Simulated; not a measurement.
All values below come from PBE-D3(BJ)/def2-SVP run with an electronic-structure code. No frequencies were computed at this level; a stability line speaks of the orbitals, not of the geometry.

Input:
```yaml
crystal:
  periodic: [false, false, false]
  atoms:
    - { symbol: Zn, position_ang: [0.0, 0.0, 0.0] }
    - { symbol: F, position_ang: [0.952912, -0.167322, -1.375606] }
    - { symbol: F, position_ang: [-0.952912, 0.167322, 1.375606] }
basis:
  gaussian: { orbitals: def2-svp }
hamiltonian:
  xc: pbe
  dispersion: d3bj
relax:
  max_steps: 150
```

Output:

```
WARN dft: RAYON_NUM_THREADS=2 ignored (pool sized by the plan → 2); use --threads N
Functional definition: PBE
654 factors; their error is unknown
mean field evaluation 1: about -53823.3844 eV, gradient 7.1e1 eV
mean field evaluation 2: about -53774.4831 eV, gradient 1.8e2 eV
mean field evaluation 4: about -53830.5540 eV, gradient 1.3e1 eV
mean field evaluation 8: about -53830.7399 eV, gradient 1.4e-2 eV
mean field -53830.69974524 eV, -1978.2417278786 hartree, gradient 1.2e-5 eV, S^2 0.000000; 0 other end points of the search recorded, 0 dependent functions left out
reference -53830.69980236 eV, -1978.2417299777 hartree; 24, 24 occupied and 35, 35 virtual orbitals, 654 factors
relax step   1: F+E_penalty+E_count = -53830.72218995 eV  Δ(F+E_penalty+E_count) = +0.000e0 eV  max|allowed force component| = 1.343e0 eV/Å  Δτ_max = 0.0000 Å  (24 SCF iters, accepted)
these checks for a lower state are left out or cut short: starts, cluster_reference, orbital_swaps, neighbouring_geometries, increment
654 factors; their error is unknown
mean field evaluation 16: about -53830.7966 eV, gradient 1.8e0 eV
mean field -53830.76189850 eV, -1978.2440119689 hartree, gradient 7.4e-5 eV, S^2 0.000000; 0 other end points of the search recorded, 0 dependent functions left out
reference -53830.76195596 eV, -1978.2440140805 hartree; 24, 24 occupied and 35, 35 virtual orbitals, 654 factors
relax step   2: F+E_penalty+E_count = -53830.78422397 eV  Δ(F+E_penalty+E_count) = -6.203e-2 eV  max|allowed force component| = 7.079e-1 eV/Å  Δτ_max = 0.0249 Å  (24 SCF iters, accepted)
these checks for a lower state are left out or cut short: starts, cluster_reference, orbital_swaps, neighbouring_geometries, increment
654 factors; their error is unknown
mean field -53830.78896560 eV, -1978.2450066667 hartree, gradient 7.8e-5 eV, S^2 0.000000; 0 other end points of the search recorded, 0 dependent functions left out
reference -53830.78902357 eV, -1978.2450087968 hartree; 24, 24 occupied and 35, 35 virtual orbitals, 654 factors
relax step   3: F+E_penalty+E_count = -53830.81115479 eV  Δ(F+E_penalty+E_count) = -2.693e-2 eV  max|allowed force component| = 6.691e-2 eV/Å  Δτ_max = 0.0291 Å  (24 SCF iters, accepted)
these checks for a lower state are left out or cut short: starts, cluster_reference, orbital_swaps, neighbouring_geometries, increment
654 factors; their error is unknown
mean field evaluation 32: about -53830.7893 eV, gradient 6.9e-5 eV
mean field -53830.78925099 eV, -1978.2450171543 hartree, gradient 6.9e-5 eV, S^2 0.000000; 0 other end points of the search recorded, 0 dependent functions left out
reference -53830.78930902 eV, -1978.2450192869 hartree; 24, 24 occupied and 35, 35 virtual orbitals, 654 factors
relax step   4: F+E_penalty+E_count = -53830.81142472 eV  Δ(F+E_penalty+E_count) = -2.699e-4 eV  max|allowed force component| = 6.014e-4 eV/Å  Δτ_max = 0.0033 Å  (24 SCF iters, accepted)
654 factors; their error is unknown
mean field -53830.78925099 eV, -1978.2450171543 hartree, gradient 6.9e-5 eV, S^2 0.000000; 1 other end points of the search recorded, 0 dependent functions left out
reference -53830.78930902 eV, -1978.2450192869 hartree; 24, 24 occupied and 35, 35 virtual orbitals, 654 factors
Total energy: -53830.81148275 eV, -1978.2458341565 hartree
Atom 0 at    -0.000000     0.000000    -0.000000 Å, force     0.000000    -0.000000    -0.000000 eV/Å
Atom 1 at     0.985383    -0.173024    -1.422480 Å, force    -0.000417     0.000073     0.000601 eV/Å
Atom 2 at    -0.985383     0.173024     1.422480 Å, force     0.000417    -0.000073    -0.000601 eV/Å
Dipole moment:    -0.000000    -0.000000     0.000000 e Å
```

Cost: around 6 core-seconds (rough).
